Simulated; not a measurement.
Species: F+. Configuration: [He] 2s2 2p4 (the NIST ground configuration). All-electron calculation, non-relativistic Kohn-Sham, PBE, spin-polarised, spherical densities, point nucleus; open shells are filled with parallel spins first. Program: a radial shooting solver on a logarithmic mesh with Libxc functionals.

X-ray form factor f0, the Fourier transform of the density (f0(0) = 8):

sin(theta)/lambda (1/angstrom)  f0 (electrons)
0.05                                     7.868
0.1                                      7.495
0.15                                     6.939
0.2                                      6.276
0.25                                     5.576
0.3                                      4.898
0.4                                      3.734
0.5                                      2.892
0.6                                      2.331
0.8                                      1.744
1                                        1.483
1.25                                     1.287
1.5                                      1.119
2                                        0.809

Cost: the calculation behind this took 0.08 s of wall time on one thread (processor not recorded).
